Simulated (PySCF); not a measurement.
Calculation: PBE-D3(BJ)/def2-TZVP // PBE0-D3(BJ)/def2-SVP in PySCF 2.14.0. All species are isolated molecules in the gas phase. One relaxed conformer stands for a flexible species; it need not be the lowest. Excitations are Tamm–Dancoff values on a coarser integration grid. The basis has no diffuse functions, so Rydberg states are missing or too high.

Reference species: [Ga(CH3)3(NH3)] (neutral, multiplicity 1).

* **S1 oscillator strength**: 0.008
* **S1 excitation (TDA)**: 4.70 eV
* **LUMO**: -0.83 eV

After one change: the S1 oscillator strength rises by 0.011; the S1 excitation (TDA) goes up by 0.85 eV; the LUMO increases by 0.72 eV.

Q: What was changed between the two runs? The new species is one of these.
(A) [Ga(CH3)3(O(CH3)2)]
(B) [Ga(CH3)3(CH3CN)]
(C) [Ga(CH3)3(pyridine)]
(D) [Ga(CH3)3(CH3OH)]

A: A, [Ga(CH3)3(O(CH3)2)]
